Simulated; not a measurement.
Two structures of C3H12AlN, singlet, reached by relaxing down either side of one saddle point (PBE0-D4/def2-TZVP). Energies are electronic, without zero-point energy. Computed with an electronic-structure code (basis: def2-TZVPP and def2-QZVPP); correlated methods freeze the cores. Extrapolation: Hartree–Fock as exp(−7.88 √X), correlation as X^−2.97. First:

| atom | x (Å) | y (Å) | z (Å) |
| --- | --- | --- | --- |
| Al1 | 0.0511 | -0.0503 | 0.2618 |
| C2 | 0.2242 | 1.8040 | 0.9363 |
| C3 | -1.5972 | -1.0367 | 0.7448 |
| C4 | 1.7175 | -1.1063 | 0.0851 |
| H5 | -0.3432 | 1.3344 | -1.9369 |
| N6 | -0.3421 | 0.3365 | -1.7540 |
| H7 | -0.6916 | 2.3926 | 0.8041 |
| H8 | 0.4400 | 1.8150 | 2.0106 |
| H9 | 1.0407 | 2.3572 | 0.4566 |
| H10 | -2.5068 | -0.4400 | 0.6049 |
| H11 | -1.5870 | -1.3314 | 1.8003 |
| H12 | -1.7224 | -1.9632 | 0.1714 |
| H13 | 1.5766 | -2.0310 | -0.4875 |
| H14 | 2.5284 | -0.5448 | -0.3945 |
| H15 | 2.0984 | -1.4114 | 1.0662 |
| H16 | -1.2477 | -0.0335 | -2.0223 |
| H17 | 0.3609 | -0.0912 | -2.3472 |

Second:

```
atom    x (Å)    y (Å)    z (Å)
 Al1  -0.1162  -0.8153  -0.4850
  C2   0.2220   2.1966   0.8245
  C3  -1.6640  -1.0334   0.6875
  C4   1.7116  -1.2872   0.0237
  H5   0.0389   2.0424  -0.2407
  N6  -0.3960  -0.2518  -2.1463
  H7  -0.7079   2.0722   1.3786
  H8   0.9635   1.4823   1.1861
  H9   0.6042   3.2062   0.9746
 H10  -2.5319  -0.4642   0.3432
 H11  -1.4425  -0.7178   1.7114
 H12  -1.9683  -2.0843   0.7430
 H13   1.9172  -2.3409  -0.1951
 H14   2.4564  -0.6979  -0.5189
 H15   1.8903  -1.1479   1.0939
 H16  -1.2964  -0.0214  -2.5342
 H17   0.3189  -0.1378  -2.8464
```

Problem. Which bonds change from the first to the second?

Solution. C₃H₉Al ([CH3][Al]([CH3])[CH3]) + NH₃ → C₂H₈AlN ([CH3][Al]([CH3])[NH2]) + CH₄; bonds formed: C2–H5; dative contacts that become bonds: Al1–N6; bonds broken: Al1–C2, H5–N6.

Problem. Give the saddle point's structure and its height above each. (To be estimated.)

Solution. Computed: 31.27 kcal/mol above the first and 33.04 kcal/mol above the second (CCSD(T) at an estimated basis limit (MP2 extrapolated from triple and quadruple zeta, plus CCSD(T) − MP2 in triple zeta)).
```csv
atom,x (Å),y (Å),z (Å)
Al1,-0.0142,-0.3557,-0.0355
C2,0.1311,1.7565,0.4946
C3,-1.6260,-1.0658,0.8184
C4,1.7662,-1.1501,0.1416
H5,-0.1309,1.2618,-0.8203
N6,-0.3407,0.3629,-1.7852
H7,-0.7623,2.3627,0.6621
H8,0.3917,1.3335,1.4784
H9,0.9670,2.4137,0.2392
H10,-2.5062,-0.4430,0.6298
H11,-1.5150,-1.1447,1.9045
H12,-1.8576,-2.0715,0.4511
H13,1.8074,-2.1367,-0.3328
H14,2.5445,-0.5364,-0.3233
H15,2.0514,-1.2918,1.1891
H16,-1.2636,0.3724,-2.1966
H17,0.3573,0.3320,-2.5151
```

The T1 diagnostic stays at or below 0.010. The start structure is not quite a true minimum (one mode of 80i cm⁻¹).

The step is the kind of exchange with an N–H group that builds nitride films in atomic layer and chemical vapour deposition.

Labels in which every atom is bracketed show which atoms are joined, not bond orders.

For scale, one of the runs: CCSD(T)/def2-TZVPP, 334 basis functions, launched by `dft run in.yaml --threads 8 --pin off --events-out ev --progress --plain --max-ram 19148MiB`. Time: 4 min of wall clock on 8 CPU threads of a Oxide Virtual Turin-like; the host was shared. Peak host memory: 15 GiB.
